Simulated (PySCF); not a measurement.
Species: C6H10Ge.
Geometry (GFN2-xTB, Å), atoms numbered from 1 in this order:
```
atom  x, y, z in Å
C1     2.7363    0.0386   -0.2390
C2     1.2788    0.0538    0.0928
C3     0.4128    1.0129   -0.2594
Ge4   -1.3645    0.5519    0.4077
C5    -2.7545    0.2291   -0.9641
C6    -0.5576   -1.0590    1.1758
C7     0.7417   -1.0674    0.8712
H8     3.3273    0.0431    0.6773
H9     2.9864   -0.8677   -0.7909
H10    3.0117    0.9029   -0.8384
H11    0.7169    1.8747   -0.8297
H12   -1.8936    1.5081    1.4553
H13   -3.6416   -0.2031   -0.5115
H14   -3.0352    1.1557   -1.4554
H15   -2.3753   -0.4594   -1.7132
H16   -1.0204   -1.8474    1.7455
H17    1.4238   -1.8546    1.1662
```

The closed-shell SCF was solved with PySCF and density fitting under several settings on one GFN2-xTB geometry (grid level 2 and gas phase unless stated).

```json
{"settings": "PBE0/3-21G", "basis functions": "96", "SCF cycles": "11", "E (Eh)": "-2299.7784", "HOMO (eV)": "-6.22", "LUMO (eV)": "-0.74", "dipole (D)": "0.57"}
{"settings": "HSE06/def2-SVPD, fitting basis def2-qzvpp-jkfit, damping 0.1 at the start, DIIS from the seventh cycle", "basis functions": "238", "SCF cycles": "17", "E (Eh)": "-2310.6719", "HOMO (eV)": "-6.06", "LUMO (eV)": "-1.52", "dipole (D)": "0.55"}
```

Question: Estimate the row for these settings: HF/cc-pVDZ, fitting basis def2-universal-jkfit, energy threshold 1e-06 Eh.

Answer: 
```tsv
settings	basis functions	SCF cycles	E (Eh)	HOMO (eV)	LUMO (eV)	dipole (D)
HF/cc-pVDZ, fitting basis def2-universal-jkfit, energy threshold 1e-06 Eh	161	7	-2308.3447	-8.40	2.75	0.57
```

Question: Over all rows, what range does the HOMO–LUMO gap span?

Answer: From 4.54 eV (HSE06/def2-SVPD, fitting basis def2-qzvpp-jkfit, damping 0.1 at the start, DIIS from the seventh cycle) to 11.15 eV (HF/cc-pVDZ, fitting basis def2-universal-jkfit, energy threshold 1e-06 Eh). The functional of the narrowest has 25 % exact exchange at short range alone, that of the widest 100 % exact exchange.

Question: And the dipole moment?

Answer: From 0.55 D to 0.57 D; the largest is 1.04 times the smallest, and the median is 0.57 D.

Whole jobs, the steps after the SCF included, on Intel Xeon Platinum 8259CL at 2.50 GHz, one thread, shared host:

```
                                                                                              settings                                                  work after the SCF  wall time  peak memory
                                                                                            PBE0/3-21G  12 singlets by full TDDFT, 5 Tamm–Dancoff triplets, polarisability       19 s     0.68 GiB
HSE06/def2-SVPD, fitting basis def2-qzvpp-jkfit, damping 0.1 at the start, DIIS from the seventh cycle                                  shieldings, ring-centre shieldings    2.1 min      1.1 GiB
                             HF/cc-pVDZ, fitting basis def2-universal-jkfit, energy threshold 1e-06 Eh                                  shieldings, ring-centre shieldings       12 s     0.90 GiB
```

Cycle counts include a coarse-grid stage where the run had one.
